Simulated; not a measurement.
Compare A (`C=C1OC=C[SiH2]1`) with its isomer B (`C=C1C=C([SiH3])O1`).

Program: an electronic-structure code. Geometries: PBE0-D4/def2-TZVP. ΔE: electronic, gas phase. CBS: MP2 limit from def2 TZ/QZ plus the TZ coupled-cluster correction, frozen cores. Functionals use def2-TZVPP. B3LYP here is the variant with VWN-RPA as its local correlation; programs differ in this.

Q: Which is lower in electronic energy at CCSD(T)/CBS, and by how much? (An estimate is asked.)

A: The calculation gave: A, by 32.8 kcal/mol.

Q: Give E(B) − E(A) in kcal/mol with CCSD/def2-TZVPP, HF/def2-TZVPP, PBE0-D4, MP2/def2-TZVPP, B3LYP, B3LYP-D4, r2SCAN-D4. (Best estimate.)

A: the program gave: CCSD/def2-TZVPP 33.0, HF/def2-TZVPP 34.3, PBE0-D4 33.2, MP2/def2-TZVPP 32.5, B3LYP 31.6, B3LYP-D4 33.1, r2SCAN-D4 33.3. None reverses the order clearly.

Largest T1 diagnostic: 0.014.

In def2-TZVPP, CCSD(T) changes the Hartree–Fock value by −1.8 kcal/mol (the triples alone add −0.5 kcal/mol) and MP2 changes it by −1.8 kcal/mol. The D4 term adds +1.4 kcal/mol with B3LYP and +0.7 kcal/mol with PBE0; it sums over pairs of atoms, weighted by their polarisabilities, and B3LYP, whose exchange is more repulsive, gets the larger term.

Wall times of runs on species here (12 atoms): PBE0-D4/def2-TZVPP single point (2 runs), 2.8 to 3.9 s each; CCSD(T)/def2-TZVPP single point (2 runs), 2.2 to 5.6 min each. They ran on 4 threads of Arm Neoverse V1 or Intel Xeon Platinum 8488C. The hosts were shared with other jobs. The program was a development build.
